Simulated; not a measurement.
A set of 12 reactions (group exchange), with CCSD(T)/CBS values in kJ/mol:

| reaction | ΔE |
| --- | --- |
| `[SiH3]C[O][AlH][SiH3]` + `CB[SiH2]Cl` → `CB[SiH]([SiH3])Cl` + `[AlH2][O]C[SiH3]` | -2.9 |
| `O[SiH2][SiH](Cl)Cl` + `C[Si](O)(F)F` → `O[SiH2]C[Si](O)(F)F` + `Cl[SiH2]Cl` | -23.5 |
| `[CH3][Al]1[CH2][S]1` + `N=C(Br)C=O` → `CC(=O)C(=N)Br` + `[CH2]1[AlH][S]1` | 17.1 |
| `OBC[SiH3]` + `[CH3][AlH][Cl]` → `[CH3][Al]([Cl])[BH]O` + `C[SiH3]` | 53.0 |
| `[SiH3][SiH](S)[AsH2]` + `CNCOC` → `CO[SiH]([SiH3])S` + `CNC[AsH2]` | -74.9 |
| `[CH3][AlH][SH]` + `FC1=C[C@H](F)[C@H]1F` → `[CH3][Al]([F])[SH]` + `FC1=CC(F)C1` | -272.4 |
| `[AlH2][O][GaH2]` + `CCC(=O)O` → `O=[C](O)[GaH2]` + `CC[O][AlH2]` | 169.9 |
| `C[SiH](O)[SiH2]O` + `[CH3][AlH][OH]` → `[CH3][Al]([OH])[SiH2]O` + `C[SiH2]O` | -0.9 |
| `N#CC(Cl)(Cl)Cl` + CH₄ → `CC(Cl)(Cl)Cl` + `C#N` | -41.2 |
| `C=C=[C](F)[SnH3]` + `C=[CH][AlH2]` → `C=[C]([AlH2])[SnH3]` + `C=C=CF` | -1.6 |
| `C[O][GeH2][SeH]` + `[GaH3]` → `[GaH2][SeH]` + `C[O][GeH3]` | -52.8 |
| `O/C=N/[SiH2]Cl` + `CC(=N)O` → `N=C(O)C[SiH2]Cl` + `N=CO` | 63.8 |

Computed with an electronic-structure code on PBE0-D4/def2-TZVP structures; ΔE is electronic, products minus reactants. CBS: MP2 limit from def2 TZ/QZ plus the TZ coupled-cluster correction, frozen cores. This one scheme is used for every species. Functionals use def2-TZVPP. B3LYP here is the variant with VWN-RPA as its local correlation; programs differ in this. def2 core potentials past Kr. For As, Br, Ga, Ge, Se, Sn outer-core shells are correlated without core-valence functions, which leaves a few kJ/mol of doubt a bond. Scalar relativity is left out up to krypton. One conformer a species, not always the lowest.

Task: Give the mean, mean absolute and largest difference (level minus CCSD(T)/CBS, kJ/mol) for: PBE-D4, PBE0-D4, ωB97X-V, B2PLYP, PBE, r2SCAN, PBE0, B3LYP, CCSD(T)/def2-TZVPP, HF/def2-QZVPP, SCS-MP2/def2-QZVPP, HF/CBS(def2), MP2/CBS(def2), CCSD/CBS(def2). (Best estimate.)

Result: Computed: 
```csv
level,mean,mean absolute,largest
PBE-D4,4.4,9.2,19.9
PBE0-D4,3.8,5.9,15.7
ωB97X-V,2.6,3.7,15.6
B2PLYP,2.1,3.0,10.6
PBE,4.4,9.3,20.0
r2SCAN,3.7,4.1,11.9
PBE0,3.8,5.8,15.6
B3LYP,3.0,5.7,14.3
CCSD(T)/def2-TZVPP,1.0,1.9,6.0
HF/def2-QZVPP,1.9,5.8,14.3
SCS-MP2/def2-QZVPP,0.1,3.4,-8.5
HF/CBS(def2),1.8,5.8,14.4
MP2/CBS(def2),-0.3,4.3,-12.7
CCSD/CBS(def2),-0.2,0.9,-2.4
```

The largest T1 diagnostic in the set is 0.017, for `O=[C](O)[GaH2]` (customary mark 0.02).

CCSD(T)/CBS is a level of theory with its own doubt, and the functionals carry their triple-zeta basis error, so these figures describe this set and don't rank the functionals.

Wall times of runs on species here (3 to 14 atoms): PBE-D4/def2-TZVPP single point (48 runs), 0.3 to 14 s each on 2 to 4 threads, plus one NVIDIA H100 GPU for 2 of the runs; wB97X-V/def2-TZVPP single point (48 runs), 0.75 to 25 s each on 2 to 4 threads, plus one NVIDIA H100 GPU for 2 of the runs; PBE0-D4/def2-TZVP relaxation (48 runs), 0.85 s to 4.1 min each on 2 to 4 threads, plus one NVIDIA H100 GPU for 4 of the runs; PBE0-D4/def2-TZVP vibrational analysis (35 runs), 1.7 s to 10 min each on 2 to 4 threads, plus one NVIDIA H100 GPU for one of the runs. They ran on various AMD EPYC, Arm Neoverse and Intel Xeon processors (where recorded). Some hosts and some GPUs were shared, so the times are rough. The program was a development build.
